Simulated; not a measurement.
Problem. These are the eigenvalues of the occupied orbitals of an atom or ion with whole-number occupations (Ry). Method: scalar-relativistic Kohn-Sham, PBE, spin-polarised, spherical densities, finite nucleus; Fermi nuclear charge, rms radius of each element as measured or else 0.836 A^(1/3) + 0.57 fm; computed with a radial shooting solver on a logarithmic mesh with Libxc functionals.

orbital  eigenvalue
1s up     -8584.495
1s down   -8583.406
2s up     -1984.542
2s down   -1983.762
2p up     -1743.402
2p down   -1742.302
3s up     -797.4427
3s down   -793.9605
3p up     -727.7695

Which element is it, and in what charge state? The configuration may be excited. Open shells, if any, are filled with parallel spins first.

Solution. Z = 90, thorium, charge +75: Th75+ in [Ne] 3s2 3p3. The list shows which subshells hold electrons but not how many an open one holds; the 1s level, -4292.2 hartree, gives Z - s = 92.7 by -(Z - s)^2/2, which with screening and relativity narrows Z to a few neighbours, and the depths of the outer levels then fix element, charge and occupations together.

The calculation behind this took 0.1 s on one thread (processor not recorded).
